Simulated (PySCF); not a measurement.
Isomers of C4H12Si3, one GFN2-xTB conformer each. Single-point energies are computed at PBE0/pcSseg-1 (PySCF, gas phase, no added dispersion term), electronic only.

Question: Rank them by PBE0/pcSseg-1 energy, lowest first (kcal/mol).
A. `[SiH3:1][C:2]#[C:3][SiH2:4][CH2:5][CH2:6][SiH3:7]` with C3–Si4–C5–C6 53°, Si4–C5–C6–Si7 179°
B. `[CH2:1]=[CH:2][C@H:3]1[SiH2:4][C@@H:5]([SiH3:6])[SiH2:7]1` with C1–C2–C3–Si4 127°
C. `[SiH3:1]/[CH:2]=[CH:3]/[SiH2:4][SiH:5]1[CH2:6][CH2:7]1` with C2–C3–Si4–Si5 128°, C3–Si4–Si5–C6 -144°
D. `[CH:1]#[C:2][SiH2:3][CH2:4][SiH2:5][CH2:6][SiH3:7]` with C2–Si3–C4–Si5 174°, Si3–C4–Si5–C6 57°, C4–Si5–C6–Si7 57°

Answer: B (0.0), D (13.9), A (19.6), C (24.7).

As drawn, the lowest has a four-membered ring, which the highest lacks; the highest has a three-membered ring and an Si–Si bond, which the lowest lacks. GFN2-xTB itself gives, in the same order: 0.0, 13.8, 2.3, 25.6. Both levels put the same isomer lowest; measured from each level's own lowest isomer, the values differ by up to 17.3 kcal/mol ([SiH3]C#C[SiH2]CC[SiH3]: 2.3 against 19.6).

Question: Which frontier levels, dipoles and rotational constants go with these structures?

Answer: 
```csv
SMILES,"HOMO (eV, PBE0/pcSseg-1)",LUMO (eV),dipole (D),"A, B, C (MHz)"
C=C[C@H]1[SiH2][C@@H]([SiH3])[SiH2]1,-6.74,-0.38,0.85,"2584, 835.3, 755.0"
C#C[SiH2]C[SiH2]C[SiH3],-8.07,0.00,0.23,"2394, 617.5, 542.9"
[SiH3]C#C[SiH2]CC[SiH3],-7.83,-0.51,0.09,"1928, 507.8, 413.4"
[SiH3]/C=C/[SiH2][SiH]1CC1,-6.82,-0.96,0.18,"4691, 444.9, 429.5"
```

Question: As an exercise, what shares would exp(−E/RT) give at 2000 K from these electronic energies alone (no entropy, no degeneracies)?

Answer: RT = 3.974 kcal/mol: C=C[C@H]1[SiH2][C@@H]([SiH3])[SiH2]1 96.2 %, C#C[SiH2]C[SiH2]C[SiH3] 2.9 %, [SiH3]C#C[SiH2]CC[SiH3] 0.7 %, [SiH3]/C=C/[SiH2][SiH]1CC1 0.2 %.

Run times: 4 timed runs behind this (PBE0/pcSseg-1 NMR shielding; inputs of 19 atoms) took 38 s to 1.7 min of wall time each, on one thread of various Arm Neoverse and Intel Xeon processors. The hosts were shared with other jobs, which can slow a run.
